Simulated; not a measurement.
Pd IV, configuration [Kr] 4d7. Method: scalar-relativistic Kohn-Sham, PBE, spin-polarised, spherical densities, point nucleus; open shells are filled with parallel spins first (spin-orbit coupling, left out, can overturn this in heavy ions); computed with a radial shooting solver on a logarithmic mesh with Libxc functionals.

X-ray form factor f0, the Fourier transform of the density (f0(0) = 43):

| sin(theta)/lambda (1/angstrom) | f0 (electrons) |
|---|---|
| 0.05 | 42.524 |
| 0.1 | 41.172 |
| 0.15 | 39.148 |
| 0.2 | 36.718 |
| 0.25 | 34.137 |
| 0.3 | 31.607 |
| 0.4 | 27.160 |
| 0.5 | 23.752 |
| 0.6 | 21.227 |
| 0.8 | 17.675 |
| 1 | 14.858 |
| 1.25 | 11.749 |
| 1.5 | 9.274 |
| 2 | 6.443 |

Time and hardware: the calculation behind this needed 0.26 s of wall time on one thread (processor not recorded).
